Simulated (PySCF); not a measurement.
A side-by-side comparison of computed properties.

First species: C5H8O2Si.
SMILES: `Cc1occc1[SiH2]O`

Second species: C4H8NPS.
Atom-mapped SMILES: `[CH3:1][N:2]([CH3:3])[P:4]1(=[S:5])[CH:6]=[CH:7]1` (hydrogens: H8, H9, H10 on C1; H11, H12, H13 on C3; H14 on C6; H15 on C7)

Geometry (GFN2-xTB, Å), atoms numbered from 1 in this order:
```xyz
15
C4H8NPS angstrom
C     -1.0683    0.6580   -0.8243
N     -0.5472   -0.2283    0.1890
C     -1.3582   -1.3969    0.4548
P      1.0578   -0.1890    0.6736
S      1.5612   -1.4286    2.0716
C      2.1663    0.5508   -0.5444
C      1.7508    1.4423    0.3773
H     -1.1588    0.1551   -1.7928
H     -0.4110    1.5185   -0.9333
H     -2.0582    1.0083   -0.5222
H     -0.8561   -2.0170    1.1971
H     -1.5215   -1.9874   -0.4517
H     -2.3286   -1.0878    0.8506
H      2.8327    0.5375   -1.3867
H      1.9345    2.4726    0.6194
```

Levels: B3LYP/def2-SVPD for dipole moment, HOMO energy, LUMO energy, HOMO–LUMO gap, static isotropic polarisability and electronic spatial extent ⟨r²⟩ about the centre of nuclear charge; TDDFT B3LYP/def2-SVPD for lowest singlet excitation; TDA B3LYP/def2-SVPD for lowest triplet excitation (Tamm–Dancoff); GFN2-xTB for rotational constant A and rotational constant C. Geometries: GFN2-xTB. Each structure is a single optimised conformer of the isolated species, non-relativistic unless stated. Electronic properties by PySCF.

Dipoles, sizes and rotational constants follow the conformer. The torsions of the flexible species, by atom-mapped SMILES:
- `[CH3:1][c:2]1[o:3][cH:4][cH:5][c:6]1[SiH2:7][OH:8]`: C5–C6–Si7–O8 -151°, H–O8–Si7–C6 59°
- `[CH3:1][N:2]([CH3:3])[P:4]1(=[S:5])[CH:6]=[CH:7]1`: C1–N2–P4–S5 179°

```csv
property,column X,column Y
dipole moment,4.57 D,1.22 D
HOMO energy,-6.26 eV,-6.30 eV
LUMO energy,-1.17 eV,-0.49 eV
HOMO–LUMO gap,5.09 eV,5.81 eV
lowest singlet excitation,4.07 eV,5.21 eV
lowest triplet excitation (Tamm–Dancoff),3.64 eV,3.86 eV
static isotropic polarisability,100.8 au,88.8 au
electronic spatial extent ⟨r²⟩ about the centre of nuclear charge,1090 bohr²,1214 bohr²
rotational constant A,2.345 GHz,3.089 GHz
rotational constant C,1.118 GHz,0.946 GHz
```

Q: Which column belongs to which species?

A: Column X is the second species and column Y the first. The first has 16 atoms and 68 electrons, the second 15 and 70.

Q: How does each property change from the first species to the second?

A: dipole moment +3.35 D; HOMO energy +0.04 eV; LUMO energy -0.68 eV; HOMO–LUMO gap -0.72 eV; lowest singlet excitation -1.14 eV; lowest triplet excitation (Tamm–Dancoff) -0.22 eV; static isotropic polarisability +12.0 au; electronic spatial extent ⟨r²⟩ about the centre of nuclear charge -124 bohr²; rotational constant A -0.744 GHz; rotational constant C +0.172 GHz.

On the first: The polarisability is 13.16 Å³ as a volume (1 au = 0.148185 Å³), or 1.31 au for each of the 68 electrons. The vertical singlet–triplet gap S1 − T1 is 1.35 eV (TDDFT singlet less Tamm–Dancoff triplet; S1: HOMO→LUMO, weight 0.88; T1: HOMO→LUMO, weight 0.65).

On the second: The principal polarisabilities are 80.1, 106.0 and 116.3 au; their mean is the isotropic value.

Run times: of two timed runs behind this (TDDFT B3LYP/def2-SVPD; inputs of 15 to 16 atoms), the shorter needed 22 s of wall time and the longer 89 s, on one thread of Arm Neoverse N1 (where recorded). Some hosts were shared with other jobs.
